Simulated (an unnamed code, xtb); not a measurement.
Isomers of C4H8BClO2 in order of energy

4 gas-phase structures of C4H8BClO2, from a drawn sample of its isomers (lower ones may exist). Each was relaxed with GFN2-xTB; where two conformers were screened, the lower at r2SCAN-D4/def2-SVP is listed:

A. `ClCC[C@@H]1COBO1`, a singlet
B. `C[C@@H]1CCOB(Cl)O1`, a singlet
C. `C=C[C@H](C)OB(O)Cl`, a singlet
D. `CC[C@@H]1COB(Cl)O1`, a singlet

**Question.** Make a reasoned guess at their ranking by r2SCAN-D4/def2-SVP single-point energy.

**Answer.** Calculated order at r2SCAN-D4/def2-SVP: B (0.0), D (5.7), C (15.7), A (40.6) kcal/mol.

Energies above the lowest of each column, in kcal/mol; the last columns are at B3LYP-D3(BJ)/def2-SVP geometries and were run for some of them only (a dash: not run or not comparable):

| structure | GFN2-xTB | HF/STO-3G | r2SCAN-D4/def2-SVP | B3LYP-D3(BJ)/def2-SVP | CCSD(T)/def2-SVP + ΔMP2/def2-TZVPP |
| --- | --- | --- | --- | --- | --- |
| B | 0.0 | 0.0 | 0.0 | 0.0 | 0.0 |
| D | 4.5 | 2.2 | 5.7 | 5.3 | 3.8 |
| C | 25.9 | 51.3 | 15.7 | 13.0 | 10.0 |
| A | 22.8 | 35.0 | 40.6 | – | – |

Every level run on B puts it lowest or level with the lowest. Flexible structures stand in one conformer each, not always the lowest. Frequencies (GFN2-xTB) were run for B, C, D alone. ΔMP2 is the change of the MP2 energy from the smaller to the larger basis.

Over these structures GFN2-xTB departs from r2SCAN-D4/def2-SVP by 7.8 kcal/mol on average once a common shift is removed. The r2SCAN-D4/def2-SVP energy: about 2.4 s on a shared host (unnamed code).

Hardware for the timed runs behind this: 4 threads of Intel Xeon Platinum 8375C (Ice Lake). The machines were shared, and the unnamed code was a development build.
